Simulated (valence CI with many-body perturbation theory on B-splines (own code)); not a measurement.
Values are calculated unless marked as measured or tabulated.
Ladder of approximations for Mt26+

Method: configuration interaction combined with many-body perturbation theory (CI+MBPT): five valence electrons over a frozen Dirac-Fock core [Xe] 4f14 5d10, radial functions for each j: 7 s, 7 p, 7 d, 7 f, 4 g, 2 h, with the one-electron correlation potential Σ1 (screened to all orders), the two-electron term Σ2, the three-electron term Σ3, Breit, model QED; selected single and double excitations, second order for the rest (own B-spline code, finite nucleus).

No measured spectrum was set against this ion. As an estimate, large intervals hold to a few tenths of a per cent, small ones and those within an open d or f shell to about a per cent. Core correlation moves these levels by up to 28000 cm⁻¹, and in measured spectra 5 to 20 % of such shifts remained as error; rates that hang on mixing are uncertain with them. Among the levels kept, up to 400 cm⁻¹ of a level comes from second order outside the variational space, and about a tenth of that is noise between levels of different J, which matters for small intervals. The start configuration was taken from a lighter ion of the sequence.

Each rung adds one term. CI alone is the Dirac-Coulomb CI over the frozen core; QED comes last and gives the full result, which names the levels. Energies are above (5f5/2^3 6s^2) J=9/2 on the same rung, in cm⁻¹.

Levels are named by their leading jj configuration (3d3/2^4 stands for four electrons in 3d with j = 3/2), which in mixed levels can hold well under half, so a name can repeat and another be missing. Letters in brackets count levels of one name in rising energy.

| Level | CI alone | Σ1 | Σ2 | Σ3 | Breit | QED | Full |
| --- | --- | --- | --- | --- | --- | --- | --- |
| (5f5/2^4 6s) J=7/2 | 37726 | +2996 | -17148 | +293 | -4852 | -5334 | 13680 |
| (5f5/2^3 6s^2) J=3/2 | 24032 | +55 | -811 | +284 | +284 | +3.0 | 23846 |
| (5f5/2^4 6s) J=9/2 | 49639 | +3040 | -16111 | +113 | -4970 | -5342 | 26369 |
| (5f5/2^4 6s) J=3/2 | 61583 | +2926 | -17468 | +588 | -4548 | -5361 | 37721 |
| (5f5/2^3 6s^2) J=5/2 | 39874 | +192 | -1915 | +255 | -94 | -540 | 37772 |
| (5f5/2^4 6s) J=5/2 | 65427 | +2969 | -16782 | +463 | -4643 | -5356 | 42078 |
| (5f5/2^2 5f7/2 6s^2) J=11/2 [a] | 46801 | +1215 | +967 | -8.1 | -1406 | +183 | 47752 |
| (5f5/2^3 5f7/2 6s) J=11/2 [a] | 81768 | +4195 | -15581 | +307 | -6319 | -5136 | 59234 |
| (5f5/2^2 5f7/2 6s^2) J=9/2 [a] | 60955 | +1199 | +833 | -122 | -1280 | +164 | 61748 |
| (5f5/2^3 5f7/2 6s) J=9/2 [a] | 85437 | +3954 | -15784 | +149 | -5941 | -5188 | 62627 |
| (5f5/2^3 5f7/2 6s) J=1/2 | 90384 | +4109 | -16444 | +699 | -5786 | -5153 | 67808 |
| (5f5/2^2 5f7/2 6s^2) J=5/2 [a] | 68955 | +1262 | +54 | +91 | -1156 | -60 | 69145 |
| (5f5/2^2 5f7/2 6s^2) J=13/2 | 69649 | +1390 | -87 | -9.1 | -1797 | +159 | 69305 |
| (5f5/2^2 5f7/2 6s^2) J=3/2 [a] | 68408 | +1269 | +499 | +489 | -1053 | +151 | 69762 |
| (5f5/2^3 5f7/2 6s) J=7/2 [a] | 93869 | +4020 | -16189 | +347 | -5892 | -5172 | 70983 |
| (5f5/2^2 5f7/2 6s^2) J=7/2 [a] | 71284 | +1266 | +450 | -65 | -1275 | +125 | 71786 |
| (5f5/2^5) J=5/2 | 118951 | +5658 | -33057 | -644 | -9158 | -9954 | 71796 |
| (5f5/2^3 5f7/2 6s) J=3/2 [a] | 96229 | +4116 | -16635 | +606 | -5874 | -5151 | 73292 |
| (5f5/2^3 5f7/2 6s) J=13/2 [a] | 97830 | +4350 | -16242 | +208 | -6673 | -5118 | 74354 |

The middle columns are the shifts that each term adds.

Task: How does the ionisation energy move along the ladder, and which term matters most?

Result: CI alone 667.62, + Σ1 670.80, + Σ2 672.54, + Σ3 672.37, + Breit 671.69, + QED 671.13 eV. The largest step is Σ1, 3.18 eV.

Time and hardware: the run behind this needed 27 min of wall time on one thread of Arm Neoverse V1. The host was shared, so the time is rough.
